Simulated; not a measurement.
Reactions of AlClH$_{7}$NSi$_{2}$ (`[NH2][AlH][SiH]([SiH3])Cl`).

Gas-phase electronic energies from the program, PBE0-D4/def2-TZVP geometries. CCSD(T)/CBS is the MP2 limit (def2-TZVPP, def2-QZVPP) plus CCSD(T) − MP2 in def2-TZVPP, frozen cores. This one scheme is used for every species. Each species was taken in one conformer, which may not be the lowest.

Q: Order these by ΔE at CCSD(T)/CBS, lowest first. (An estimate is asked.)
A. `[NH2][AlH][SiH]([SiH3])Cl` + ethylene → `C=[CH][AlH][NH2]` + `[SiH3][SiH2]Cl`
B. `[NH2][AlH][SiH]([SiH3])Cl` + H₂O → `[NH2][AlH][OH]` + `[SiH3][SiH2]Cl`
C. `[NH2][AlH][SiH]([SiH3])Cl` + HCl → `[NH2][AlH][Cl]` + `[SiH3][SiH2]Cl`
D. `[NH2][AlH][SiH]([SiH3])Cl` + `[SiH2]1[SiH2]S1` → `[NH2][AlH][SiH]1[SiH2]S1` + `[SiH3][SiH2]Cl`
E. `[NH2][AlH][SiH]([SiH3])Cl` + NH₃ → `N[SiH]([SiH3])Cl` + `[NH2][AlH2]`

A: C (-158.3 kJ/mol), B (-123.5 kJ/mol), E (-48.0 kJ/mol), D (-18.4 kJ/mol), A (+7.3 kJ/mol).

Largest T1 diagnostic: 0.014, for `[NH2][AlH][SiH]1[SiH2]S1`.

Wall times of runs on species here: PBE0-D4/def2-TZVP vibrational analysis (11 runs), 0.8 s to 3.4 min each. They ran on 2 threads of various AMD EPYC, Arm Neoverse and Intel Xeon processors (where recorded). Some shared hosts; development build.
